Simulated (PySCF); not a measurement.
Isomers of C4H10OSi2, one GFN2-xTB conformer each. Single-point energies are computed at PBE0/pcSseg-1 (PySCF, gas phase, no added dispersion term), electronic only.

Question: Rank them by PBE0/pcSseg-1 energy, lowest first (kcal/mol).
A. `[CH2:1]=[CH:2][C@@H:3]1[CH2:4][Si@@H:5]([OH:6])[SiH2:7]1` with C1–C2–C3–C4 -138°, C4–Si5–O6–H 47°
B. `[CH2:1]=[CH:2][O:3][SiH2:4]/[CH:5]=[CH:6]\[SiH3:7]` with C1–C2–O3–Si4 -2°, C2–O3–Si4–C5 180°, O3–Si4–C5–C6 -178°

Answer: A (0.0), B (17.0).

As drawn, the lower has a four-membered ring, an O–H bond and an Si–Si bond, which the higher lacks. GFN2-xTB itself gives, in the same order: 1.9, 0.0. GFN2-xTB puts C=CO[SiH2]/C=C\[SiH3] lowest instead.

Q: Which frontier levels, dipoles and rotational constants go with these structures?

A: 
| SMILES | HOMO (eV, PBE0/pcSseg-1) | LUMO (eV) | dipole (D) | A, B, C (MHz) |
| --- | --- | --- | --- | --- |
| C=C[C@@H]1C[Si@@H](O)[SiH2]1 | -6.76 | -0.69 | 1.31 | 3912, 1015, 885.9 |
| C=CO[SiH2]/C=C\[SiH3] | -7.03 | -1.03 | 0.26 | 5940, 670.8, 611.2 |

Timing: of two timed runs behind this (PBE0/pcSseg-1 NMR shielding; inputs of 17 atoms), the shorter took 23 s of wall time and the longer 1.8 min, on one thread of Arm Neoverse V2 or Intel Xeon at 2.5 GHz. The hosts were shared with other jobs.
